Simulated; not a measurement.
Question: The mean radii <r> (bohr) of the occupied orbitals of an atom or ion are listed with their occupations. All-electron calculation, Dirac Kohn-Sham, PBE, spin-unpolarised, spherical densities, finite nucleus; Fermi nuclear charge, rms radius of each element as measured or else 0.836 A^(1/3) + 0.57 fm. Program: a radial shooting solver on a logarithmic mesh with Libxc functionals.

| orbital | occ. | <r> |
|---|---|---|
| 1s1/2 | 2 | 0.01481 |
| 2s1/2 | 2 | 0.06149 |
| 2p1/2 | 2 | 0.05011 |
| 2p3/2 | 4 | 0.05967 |
| 3s1/2 | 2 | 0.1599 |
| 3p1/2 | 2 | 0.1506 |
| 3p3/2 | 4 | 0.1679 |
| 3d3/2 | 4 | 0.1453 |
| 3d5/2 | 6 | 0.1505 |
| 4s1/2 | 2 | 0.3501 |
| 4p1/2 | 2 | 0.3495 |
| 4p3/2 | 4 | 0.3849 |
| 4d3/2 | 4 | 0.3850 |
| 4d5/2 | 6 | 0.3959 |
| 4f5/2 | 6 | 0.3943 |
| 4f7/2 | 8 | 0.4000 |
| 5s1/2 | 2 | 0.7505 |
| 5p1/2 | 2 | 0.7887 |
| 5p3/2 | 4 | 0.8707 |
| 5d3/2 | 4 | 1.010 |
| 5d5/2 | 6 | 1.041 |
| 6s1/2 | 2 | 1.687 |
| 6p1/2 | 2 | 1.881 |
| 6p3/2 | 1 | 2.072 |

Name the element and its charge. Open shells, if any, fill j = l - 1/2 first.

Answer: Z = 87, francium, charge +4: Fr4+ in [Hg] 6p3. The 1s radius gives Z: for a bare nucleus <r> = (2 gamma + 1)/(2Z) with gamma = sqrt(1 - (Z/c)^2), 0.01463 bohr for Z = 87, and screening makes it slightly larger (0.01481 here). The occupations add up to 83, and the charge is Z minus that.

Cost: the calculation behind this took 0.24 s of wall time on one thread (processor not recorded).
